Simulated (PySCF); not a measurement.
In(F)3(AsH3) (AsF3H3In), SMILES [AsH3].[F][In]([F])[F] (of its parts, which are bonded in the computed structure), neutral, multiplicity 1.

The structure is a stationary point at B3LYP-D3(BJ)/def2-SVP. The structure was generated by enumeration; whether it is a known compound was not checked. The def2 effective core potentials stand for the cores of In; spin–orbit coupling is left out.

These are B3LYP/def2-TZVP run with PySCF values and carry that method's errors.

Task: Estimate the frontier levels, gap, dipole moment and polarisability. (An estimate is asked for; the answer gives what the named calculation found.)

Result: 
highest occupied level: -9.40 eV
lowest empty level: -2.62 eV
orbital gap: 6.79 eV
dipole moment: 5.88 D
quadrupole, principal values (traceless, Buckingham form, about the centre of nuclear charge): -8.43, -8.43, 16.86 D·Å
mean static polarisability: 62.5 bohr³ (9.27 Å³)
polarisability, principal values: 57.2, 57.2, 73.3 bohr³
